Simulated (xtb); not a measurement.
Someone meant to run xtb with GFN2-xTB on acetylene (C$_{2}$H$_{2}$), singlet, geometry from GFN2-xTB.

xtb was given this input:
```
$ xtb mol.xyz --gfn 2 --chrg 0 --uhf 0 --json

# file mol.xyz
5

C    -0.00000000   -0.00000000   -0.59686216
C     0.00000000    0.00000000    0.59686216
H     0.00000000    0.00000000    1.64657465
H    -0.00000000   -0.00000000   -1.64657465
H    -0.00000000   -0.00000000   -1.64657465
```

It wrote (shortened):

```
   ID    Z sym.   atoms
    1    6 C      1, 2
    2    1 H      3-5

           -------------------------------------------------
          |                Calculation Setup                |
           -------------------------------------------------

########################################################################
[ERROR] Program stopped due to fatal error
-3- Some atoms in the start geometry are *very* close
-2- XTB REFUSES TO CONTINUE WITH THIS CALCULATION!
-1- Found *very* short distance of  0.000E+00 for H4-H5
########################################################################
```

Problem. Why isn't this the intended calculation, and what should change?

Solution. The line of atom 4 was pasted twice. The program stops before any SCF cycle: `-1- Found *very* short distance of  0.000E+00 for H4-H5`. Mend: delete the second copy.
```diff
 # file mol.xyz
-5
+4
-H    -0.00000000   -0.00000000   -1.64657465
```
The mended run converges to -5.20677 Eh.
